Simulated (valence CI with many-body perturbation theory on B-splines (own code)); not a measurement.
# E1 transitions of Mc LXXXV

Level of theory: valence CI with perturbative core correlation (CI+MBPT): three valence electrons over a frozen Dirac-Fock core [Ar] 3d10, a basis of 11 s, 11 p, 9 d, 7 f, 5 g, 2 h, 1 i functions for each j, with the one-electron correlation potential Σ1 (screened to all orders), the two-electron term Σ2, the three-electron term Σ3, Breit, model QED; selected single and double excitations, second order for the rest (own B-spline code, finite nucleus).

The last digits are not significant, and no measured levels were compared; by estimate large intervals hold to a few tenths of a per cent, small ones and those within an open d or f shell to about a per cent. The start configuration was taken from a lighter ion of the sequence.

Lines 151 to 200 of 259 in falling wavelength, among levels below 236.61 Ry, chosen from the strongest by gf and those to the six lowest levels. Wavelengths and rates use the calculated energies. Electric multipoles are in the length gauge, E1 and E2 with the static RPA response of the core. Weak lines are less certain than strong ones. Lines between different terms over intervals too small for the method are left out, as are lines whose strength nearly cancels. The highest levels of a list are the least certain.

Levels are named by their leading jj configuration (3d3/2^4 stands for four electrons in 3d with j = 3/2), which in mixed levels can hold well under half, so a name can repeat and another be missing. Letters in brackets count levels of one name in rising energy.

| λ vac (nm) | Upper | Lower | A (s⁻¹) | S (a.u.) with core polarisation | S without |
| --- | --- | --- | --- | --- | --- |
| 0.9127 | (4p1/2 4p3/2^2) J=1/2 | (4s 4p1/2 4p3/2) J=3/2 [b] | 3.85e+13 | 2.89e-02 | 3.01e-02 |
| 0.9121 | (4p1/2^2 4p3/2) J=3/2 | (4s 4p1/2^2) J=1/2 | 1.96e+13 | 2.94e-02 | 3.07e-02 |
| 0.9118 | (4p1/2 4p3/2 4d3/2) J=1/2 [b] | (4s 4p1/2 4d3/2) J=1/2 | 2.04e+13 | 1.53e-02 | 1.59e-02 |
| 0.9118 | (4s 4p1/2 4p3/2) J=3/2 [b] | (4s^2 4p1/2) J=1/2 | 2.90e+13 | 4.34e-02 | 4.53e-02 |
| 0.9118 | (4s 4p3/2 4d3/2) J=5/2 [b] | (4s^2 4d3/2) J=3/2 | 6.56e+13 | 1.47e-01 | 1.54e-01 |
| 0.9113 | (4p1/2 4p3/2^2) J=3/2 | (4s 4p1/2 4p3/2) J=5/2 | 4.33e+12 | 6.47e-03 | 6.75e-03 |
| 0.9109 | (4p1/2 4p3/2 4d3/2) J=5/2 [a] | (4s 4p1/2 4d3/2) J=3/2 [a] | 1.38e+13 | 3.10e-02 | 3.23e-02 |
| 0.9105 | (4p1/2 4p3/2 4d5/2) J=3/2 | (4s 4p1/2 4d5/2) J=5/2 [a] | 9.30e+12 | 1.39e-02 | 1.44e-02 |
| 0.9102 | (4s 4p3/2^2) J=1/2 | (4s^2 4p3/2) J=3/2 | 3.49e+13 | 2.60e-02 | 2.71e-02 |
| 0.9096 | (4s 4p1/2 4p3/2) J=1/2 | (4s^2 4p1/2) J=1/2 | 4.86e+13 | 3.61e-02 | 3.77e-02 |
| 0.9096 | (4p1/2 4p3/2^2) J=5/2 | (4s 4p1/2 4p3/2) J=5/2 | 2.09e+13 | 4.67e-02 | 4.87e-02 |
| 0.9094 | (4s 4p3/2 4d3/2) J=1/2 [b] | (4s^2 4d3/2) J=3/2 | 5.33e+13 | 3.95e-02 | 4.13e-02 |
| 0.9089 | (4p1/2 4p3/2 4d5/2) J=5/2 [a] | (4s 4p1/2 4d5/2) J=5/2 [a] | 2.48e+12 | 5.51e-03 | 5.75e-03 |
| 0.9084 | (4s 4p3/2 4d5/2) J=3/2 [b] | (4s^2 4d5/2) J=5/2 | 4.29e+13 | 6.35e-02 | 6.63e-02 |
| 0.9079 | (4p1/2 4p3/2 4d3/2) J=3/2 [a] | (4s 4p1/2 4d3/2) J=3/2 [a] | 2.35e+13 | 3.48e-02 | 3.63e-02 |
| 0.9078 | (4p1/2 4p3/2 4d5/2) J=5/2 [b] | (4s 4p1/2 4d5/2) J=7/2 | 1.15e+12 | 2.55e-03 | 2.66e-03 |
| 0.9074 | (4p1/2 4p3/2 4d3/2) J=1/2 [a] | (4s 4p1/2 4d3/2) J=3/2 [a] | 3.50e+13 | 2.58e-02 | 2.69e-02 |
| 0.9069 | (4s 4p3/2^2) J=3/2 | (4s^2 4p3/2) J=3/2 | 7.21e+13 | 1.06e-01 | 1.11e-01 |
| 0.9049 | (4s 4p3/2 4d5/2) J=5/2 [b] | (4s^2 4d5/2) J=5/2 | 4.02e+13 | 8.83e-02 | 9.21e-02 |
| 0.9001 | (4p1/2 4p3/2^2) J=3/2 | (4s 4p1/2 4p3/2) J=3/2 [a] | 3.24e+13 | 4.67e-02 | 4.87e-02 |
| 0.8986 | (4p1/2 4p3/2 4d5/2) J=5/2 [b] | (4s 4p1/2 4d5/2) J=5/2 [a] | 1.69e+13 | 3.62e-02 | 3.78e-02 |
| 0.8984 | (4p1/2 4p3/2^2) J=5/2 | (4s 4p1/2 4p3/2) J=3/2 [a] | 1.41e+11 | 3.03e-04 | 3.18e-04 |
| 0.8971 | (4p1/2 4p3/2 4d3/2) J=5/2 [b] | (4s 4p1/2 4d3/2) J=5/2 | 2.04e+12 | 4.36e-03 | 4.56e-03 |
| 0.8886 | (4p1/2 4p3/2^2) J=1/2 | (4s 4p1/2 4p3/2) J=3/2 [a] | 2.52e+12 | 1.75e-03 | 1.83e-03 |
| 0.8863 | (4p1/2 4p3/2 4d3/2) J=5/2 [b] | (4s 4p1/2 4d3/2) J=3/2 [a] | 3.73e+12 | 7.70e-03 | 8.05e-03 |
| 0.8795 | (4s 4p1/2 4d3/2) J=3/2 [a] | (4s 4p1/2^2) J=1/2 | 1.89e+12 | 2.54e-03 | 2.65e-03 |
| 0.8756 | (4p1/2 4p3/2 4d3/2) J=3/2 [a] | (4p1/2^2 4p3/2) J=3/2 | 3.51e+12 | 4.65e-03 | 4.86e-03 |
| 0.8748 | (4s 4p3/2 4d3/2) J=3/2 [a] | (4s 4p1/2 4p3/2) J=3/2 [b] | 1.21e+11 | 1.60e-04 | 1.67e-04 |
| 0.8744 | (4s 4p3/2 4d3/2) J=1/2 [a] | (4s 4p1/2 4p3/2) J=3/2 [b] | 2.31e+12 | 1.52e-03 | 1.59e-03 |
| 0.8739 | (4s 4p3/2 4d3/2) J=5/2 [a] | (4s 4p1/2 4p3/2) J=3/2 [b] | 1.67e+12 | 3.31e-03 | 3.45e-03 |
| 0.8721 | (4s 4d3/2^2) J=3/2 | (4s 4p1/2 4d3/2) J=3/2 [b] | 2.25e+12 | 2.95e-03 | 3.10e-03 |
| 0.8689 | (4s 4d3/2^2) J=3/2 | (4s 4p1/2 4d3/2) J=1/2 | 4.05e+13 | 5.24e-02 | 5.48e-02 |
| 0.8643 | (4s 4d3/2^2) J=5/2 | (4s 4p1/2 4d3/2) J=3/2 [b] | 5.71e+13 | 1.09e-01 | 1.14e-01 |
| 0.8627 | (4s 4p3/2 4d3/2) J=3/2 [a] | (4s 4p1/2 4p3/2) J=5/2 | 7.14e+12 | 9.05e-03 | 9.48e-03 |
| 0.8618 | (4s 4p3/2 4d3/2) J=5/2 [a] | (4s 4p1/2 4p3/2) J=5/2 | 3.22e+13 | 6.11e-02 | 6.39e-02 |
| 0.8580 | (4s 4p3/2 4d3/2) J=3/2 [b] | (4s 4p1/2 4p3/2) J=1/2 | 2.65e+13 | 3.31e-02 | 3.46e-02 |
| 0.8574 | (4s 4p3/2 4d3/2) J=7/2 | (4s 4p1/2 4p3/2) J=5/2 | 4.09e+13 | 1.02e-01 | 1.06e-01 |
| 0.8567 | (4s 4d3/2^2) J=1/2 | (4s 4p1/2 4d3/2) J=3/2 [b] | 5.91e+13 | 3.67e-02 | 3.84e-02 |
| 0.8563 | (4p1/2 4p3/2 4d3/2) J=3/2 [b] | (4p1/2^2 4p3/2) J=3/2 | 6.21e+13 | 7.69e-02 | 8.05e-02 |
| 0.8561 | (4s 4p3/2 4d3/2) J=3/2 [b] | (4s 4p1/2 4p3/2) J=3/2 [b] | 2.94e+13 | 3.64e-02 | 3.81e-02 |
| 0.8555 | (4p1/2 4p3/2 4d3/2) J=5/2 [b] | (4p1/2^2 4p3/2) J=3/2 | 3.77e+13 | 6.99e-02 | 7.32e-02 |
| 0.8547 | (4s 4p1/2 4d3/2) J=1/2 | (4s 4p1/2^2) J=1/2 | 5.57e+13 | 3.43e-02 | 3.59e-02 |
| 0.8545 | (4s 4d3/2^2) J=3/2 | (4s 4p1/2 4d3/2) J=5/2 | 3.44e+12 | 4.23e-03 | 4.43e-03 |
| 0.8544 | (4p1/2 4p3/2 4d3/2) J=1/2 [b] | (4p1/2^2 4p3/2) J=3/2 | 4.77e+13 | 2.94e-02 | 3.08e-02 |
| 0.8537 | (4s 4d3/2^2) J=1/2 | (4s 4p1/2 4d3/2) J=1/2 | 3.78e+13 | 2.32e-02 | 2.43e-02 |
| 0.8527 | (4s^2 4d3/2) J=3/2 | (4s^2 4p1/2) J=1/2 | 6.04e+13 | 7.39e-02 | 7.73e-02 |
| 0.8527 | (4s 4p3/2 4d3/2) J=5/2 [b] | (4s 4p1/2 4p3/2) J=3/2 [b] | 3.34e+13 | 6.13e-02 | 6.42e-02 |
| 0.8527 | (4s 4p3/2 4d3/2) J=3/2 [a] | (4s 4p1/2 4p3/2) J=3/2 [a] | 3.63e+13 | 4.45e-02 | 4.66e-02 |
| 0.8525 | (4s 4p3/2 4d3/2) J=1/2 [b] | (4s 4p1/2 4p3/2) J=1/2 | 4.63e+13 | 2.83e-02 | 2.96e-02 |
| 0.8523 | (4s 4p3/2 4d3/2) J=1/2 [a] | (4s 4p1/2 4p3/2) J=3/2 [a] | 3.81e+13 | 2.33e-02 | 2.44e-02 |

The calculation behind this took 5.2 min of wall time on one thread of AMD EPYC 7R43 (Zen 3). The host was shared with other jobs, which can slow a run.
